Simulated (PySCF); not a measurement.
Match the calculated data to a structure.

All candidates are C5H6F3N.

- Polarisability: 68.6 au [B3LYP/def2-SVPD]
- 1H NMR: chemical shifts (computed TMS as zero) by class: 6.76 (1 H), 4.25 (1 H), 2.78 (1 H), 1.82 (1 H), 0.93 (2 H) ppm [GIAO PBE0/pcSseg-1]
- NMR, other nuclei: isotropic shieldings of nuclei other than C and H, by class: 218 (1 N), 253 (3 F) ppm [GIAO PBE0/pcSseg-1]
- Rotational structure: rotational constants A, B, C: 2.675, 1.257, 1.046 GHz [GFN2-xTB]
- Dipole: 4.02 D [B3LYP/def2-SVPD]
- Triplet: lowest triplet excitation (Tamm–Dancoff): 4.25 eV [TDA B3LYP/def2-SVPD]
- UV, first state: lowest singlet excitation: 4.91 eV (253 nm, f = 0.001) [TDDFT B3LYP/def2-SVPD]
- 13C NMR: chemical shifts (computed TMS as zero) by class: 149.3 (1 C), 148.2 (1 C), 128.9 (1 C), 58.3 (1 C), 44.6 (1 C) ppm [GIAO PBE0/pcSseg-1]

The electronic properties come from PySCF, for the isolated species, density fitting. Levels stand in brackets. One conformer (not necessarily the lowest) at the GFN2-xTB geometry, without solvent, vibrations or thermal averaging. Each NMR value is the plain mean over a class of atoms that symmetry, rotation or inversion makes alike.

Problem. Which candidate is it?
A. `N[C@@H]1CC=C1C(F)(F)F`
B. `C#C[C@](C)(N)C(F)(F)F`
C. `FC(F)(F)C1=NCCC1`

Solution. A. It is `N[C@@H]1CC=C1C(F)(F)F`. Numbering: `[NH2:1][C@@H:2]1[CH2:3][CH:4]=[C:5]1[C:6]([F:7])([F:8])[F:9]`. Its formula, C5H6F3N, gives 2 degrees of unsaturation: 1 ring and 1 π bond in the structure found. 5 carbons fall into 5 classes; from least to most shielded: fully substituted alkene carbon [C5] (149.3 ppm), alkene CH carbon [C4] (148.2 ppm), CF3 carbon [C6] (128.9 ppm), ring sp3 carbon bound to nitrogen [C2] (58.3 ppm), allylic carbon [C3] (44.6 ppm). Hydrogen classes from least to most shielded: 1 H on an alkene CH carbon, C4 (6.76 ppm), 1 H on an sp3 carbon bound to nitrogen, C2 (4.25 ppm), 1 H on an allylic carbon, C3 (2.78 ppm), 1 H on an allylic carbon, C3 (1.82 ppm), 2 H on a primary amine nitrogen, N1 (0.93 ppm). The other shieldings belong to: 218 ppm, primary amine nitrogen [N1]; 253 ppm, fluorine of a CF3 group [F7/F8/F9]. S1 is mainly HOMO→LUMO (weight 0.99); the largest Löwdin shares of the orbital it empties are 0.58 on the primary amine nitrogen, 0.11 on the allylic carbon, 0.11 on the sp3 carbon bound to nitrogen and 0.06 on an N–H hydrogen, of the orbital it fills 0.36 on the alkene CH carbon, 0.28 on the fully substituted alkene carbon, 0.06 on the vinylic hydrogen and 0.05 on the CF3 carbon. The optimised geometry has point group C1 and is an asymmetric top.

The others, at the same levels:
- `FC(F)(F)C1=NCCC1` fails: its computed 13C shifts are 169.8 (1 C), 129.7 (1 C), 66.2 (1 C), 36.5 (1 C), 23.5 (1 C) ppm, 1H shifts are 4.47 (2 H), 2.89 (2 H), 2.06 (2 H) ppm and rotational constant A is 3.255 GHz (against 2.675 GHz).
- `C#C[C@](C)(N)C(F)(F)F` fails: its computed 13C shifts are 135.4 (1 C), 89.1 (1 C), 81.1 (1 C), 54.2 (1 C), 25.8 (1 C) ppm, 1H shifts are 2.01 (1 H), 1.60 (3 H), 1.44 (2 H) ppm and rotational constant A is 2.150 GHz (against 2.675 GHz).

Each candidate is one conformer, not necessarily the lowest. Dipoles, sizes and rotational constants follow the conformer. The torsions of the flexible species, by atom-mapped SMILES:
- `[NH2:1][C@@H:2]1[CH2:3][CH:4]=[C:5]1[C:6]([F:7])([F:8])[F:9]`: C4–C5–C6–F7 -109°, H–N1–C2–C3 50°, H–N1–C2–C3 -73°
- `[CH:1]#[C:2][C@:3]([CH3:4])([NH2:5])[C:6]([F:7])([F:8])[F:9]`: C2–C3–C6–F7 -58°, H–N5–C3–C2 -59°, H–N5–C3–C2 62°

The conformers of `FC(F)(F)C1=NCCC1` aren't listed.

Wall times with 15 atoms in the input: PBE0/pcSseg-1 NMR shielding (3 runs), 22 to 45 s each; TDDFT B3LYP/def2-SVPD, 77 s. They ran on one thread of Arm Neoverse N1 (where recorded). This isn't a like-for-like benchmark. Some hosts were shared with other jobs.
